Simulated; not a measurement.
Species: Po XXV. Configuration: [Kr] 4d10 4f14.

Calculated with a radial shooting solver on a logarithmic mesh with Libxc functionals: Dirac Kohn-Sham, exchange-only PBE, spin-unpolarised, spherical densities, finite nucleus; Fermi nuclear charge, rms radius 5.5628 fm.

Energy parts (hartree):
| part | energy |
|---|---|
| total | -21997.5689 |
| kinetic | 25839.4430 |
| electron-nucleus | -54455.8372 |
| Hartree | 6998.9726 |
| exchange | -380.1473 |

Orbitals (lengths in bohr, moments of r in powers of bohr; <r^-3> diverges for s and p1/2):
| orbital | occ. | eigenvalue (hartree) | <r^-3> |
|---|---|---|---|
| 1s1/2 | 2 | -3442.532 | - |
| 2s1/2 | 2 | -639.5767 | - |
| 2p1/2 | 2 | -616.0897 | - |
| 2p3/2 | 4 | -525.7435 | 25500 |
| 3s1/2 | 2 | -171.9964 | - |
| 3p1/2 | 2 | -161.2985 | - |
| 3p3/2 | 4 | -140.9499 | 6098 |
| 3d3/2 | 4 | -123.3831 | 1075 |
| 3d5/2 | 6 | -119.0751 | 868.0 |
| 4s1/2 | 2 | -56.55856 | - |
| 4p1/2 | 2 | -51.85161 | - |
| 4p3/2 | 4 | -46.71114 | 1555 |
| 4d3/2 | 4 | -39.02374 | 253.2 |
| 4d5/2 | 6 | -38.04664 | 200.1 |
| 4f5/2 | 6 | -28.00957 | 47.09 |
| 4f7/2 | 8 | -27.76933 | 44.65 |

The highest occupied level is 4f7/2 at -755.64 eV. The density falls to 0.001 e/bohr^3 at r = 1.33 bohr.

The calculation behind this took 0.1 s of wall time on one thread (processor not recorded).
